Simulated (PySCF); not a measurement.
## Field gradients at the hydrogen positions

Species: C₄H₁₆N₂Si₂.
Cartesian coordinates in Å at the GFN2-xTB level; atoms count from 1:
```xyz
24
C4H16N2Si2 angstrom
C      1.5864   -1.6001   -0.3451
N      1.3917   -0.1707   -0.3015
C      2.6067    0.5507   -0.5836
Si     0.1265    0.5023    0.6574
C     -0.0551    2.3357    0.2000
N     -1.3001   -0.4198    0.2598
C     -1.6785   -0.4490   -1.1416
Si    -2.5123   -0.9222    1.3827
H      2.3339   -1.9287    0.3871
H      1.9308   -1.8992   -1.3400
H      0.6453   -2.0970   -0.1297
H      3.3873    0.3366    0.1571
H      2.4110    1.6179   -0.5796
H      2.9882    0.2644   -1.5684
H      0.2874    0.3624    2.1134
H     -0.0167    2.4942   -0.8734
H      0.7215    2.9413    0.6547
H     -1.0084    2.7121    0.5558
H     -0.7900   -0.4360   -1.7698
H     -2.3016    0.4107   -1.4061
H     -2.2455   -1.3548   -1.3588
H     -3.0211   -2.2135    0.9040
H     -3.6341    0.0282    1.4507
H     -1.8652   -1.0458    2.6826
```

Level: PBE0/pcSseg-1 (PySCF, non-relativistic); Q(2H) = 0.00286 b; rigid geometry, the same for H and D, with no vibrational averaging.

Question: Rank these positions by the coupling χzz of a deuteron there, largest first.
A. H20 (methyl hydrogen)
B. H23 (Si–H hydrogen)
C. H11 (methyl hydrogen)
D. H12 (methyl hydrogen)
E. H24 (Si–H hydrogen)
F. H18 (methyl hydrogen)

Answer: F (221 kHz), C (208 kHz), A (201 kHz), D (197 kHz), E (112 kHz), B (105 kHz).

Give the electric field gradient Vzz (the principal value of largest size), its asymmetry and the 2H coupling at each hydrogen.

```json
{"atom": "H9", "bonded to": "C1", "bond length (Å)": "1.097", "Vzz (au)": "0.2950", "η": "0.05", "χzz (kHz)": "198"}
{"atom": "H10", "bonded to": "C1", "bond length (Å)": "1.094", "Vzz (au)": "0.2998", "η": "0.05", "χzz (kHz)": "201"}
{"atom": "H11", "bonded to": "C1", "bond length (Å)": "1.086", "Vzz (au)": "0.3095", "η": "0.05", "χzz (kHz)": "208"}
{"atom": "H12", "bonded to": "C3", "bond length (Å)": "1.097", "Vzz (au)": "0.2932", "η": "0.05", "χzz (kHz)": "197"}
{"atom": "H13", "bonded to": "C3", "bond length (Å)": "1.085", "Vzz (au)": "0.3150", "η": "0.06", "χzz (kHz)": "212"}
{"atom": "H14", "bonded to": "C3", "bond length (Å)": "1.094", "Vzz (au)": "0.2991", "η": "0.05", "χzz (kHz)": "201"}
{"atom": "H15", "bonded to": "Si4", "bond length (Å)": "1.472", "Vzz (au)": "0.1544", "η": "0.03", "χzz (kHz)": "104"}
{"atom": "H16", "bonded to": "C5", "bond length (Å)": "1.086", "Vzz (au)": "0.3268", "η": "0.03", "χzz (kHz)": "220"}
{"atom": "H17", "bonded to": "C5", "bond length (Å)": "1.085", "Vzz (au)": "0.3291", "η": "0.02", "χzz (kHz)": "221"}
{"atom": "H18", "bonded to": "C5", "bond length (Å)": "1.085", "Vzz (au)": "0.3284", "η": "0.02", "χzz (kHz)": "221"}
{"atom": "H19", "bonded to": "C7", "bond length (Å)": "1.088", "Vzz (au)": "0.3044", "η": "0.05", "χzz (kHz)": "205"}
{"atom": "H20", "bonded to": "C7", "bond length (Å)": "1.094", "Vzz (au)": "0.2994", "η": "0.05", "χzz (kHz)": "201"}
{"atom": "H21", "bonded to": "C7", "bond length (Å)": "1.090", "Vzz (au)": "0.3044", "η": "0.07", "χzz (kHz)": "205"}
{"atom": "H22", "bonded to": "Si8", "bond length (Å)": "1.468", "Vzz (au)": "0.1583", "η": "0.04", "χzz (kHz)": "106"}
{"atom": "H23", "bonded to": "Si8", "bond length (Å)": "1.472", "Vzz (au)": "0.1555", "η": "0.02", "χzz (kHz)": "105"}
{"atom": "H24", "bonded to": "Si8", "bond length (Å)": "1.457", "Vzz (au)": "0.1661", "η": "0.03", "χzz (kHz)": "112"}
```

Average by the element that carries the hydrogen.

on C: 207 kHz over 12 positions, mean bond length 1.090 Å; on Si: 107 kHz over 4 positions, mean bond length 1.467 Å.

How does χzz go with the bond length over the 12 C–H bonds?

A straight-line fit has a slope of -15.9 kHz for each 0.01 Å, with a correlation coefficient of -0.89, over lengths from 1.085 to 1.097 Å. The longer bonds have the smaller couplings here.

Give the 2H NMR doublet splittings at H23 for a magnetic field along the z, y and x axes of the gradient: 3χ/2, 3χ(1 + η)/4, 3χ(1 − η)/4.

With |χ| = 104.5 kHz and η = 0.022: 157, 80 and 77 kHz, to first order and without motion.

The structure is a single GFN2-xTB conformer in the gas phase; no vibrational or solvent corrections. GFN2-xTB bond lengths can be off by several hundredths of an ångström, more for odd bonds, and the gradients follow them. With so small a basis the couplings can be 20 % off.

These values come from a run that also computed NMR shieldings. The run took 1.8 min (with the writing of density and orbital grids) on Arm Neoverse N1, one thread, no GPU, on a shared host, and the process peaked at 1.1 GiB of memory.
